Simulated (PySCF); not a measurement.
## Ionising AtCl

PBE0; basis At def2-SVP with ECP60, Cl def2-SVP; scalar-relativistic core potentials; PySCF 2.14. Neutral (UKS): singlet (closed shell), Re = 2.459 Å, ωe = 356 cm⁻¹, De = 2.14 eV, HOMO -7.49 eV, LUMO -3.76 eV.

AtCl⁺ (UKS): doublet (π ↑), Re = 2.378 Å, ωe = 399 cm⁻¹. The energies at the minima are -722.38834 hartree for AtCl and -722.02528 for AtCl⁺.

Question: Work out the adiabatic ionisation energy, without and with harmonic zero-point energies (1 hartree = 27.2114 eV, 1 eV = 8065.5 cm⁻¹), and the change of the bond length.

Answer: At PBE0: 0.36306 hartree = 9.879 eV between the minima; the zero-point term (399.0 − 356.0)/2 cm⁻¹ = +0.003 eV makes it 9.882 eV. Re changes by -8.1 pm against the neutral. Minus the HOMO energy is 7.49 eV, -2.39 eV from the value between the minima; self-interaction puts the Kohn–Sham level too high, less so with exact exchange. The electron leaves a π orbital, and the shorter bond of the ion fits an antibonding orbital, or a change in how ionic the bond is.

These are scalar-relativistic numbers at best; spin–orbit coupling would shift them, the dissociation energy most. States were picked by a PBE0 search and need not be the measured ground states.
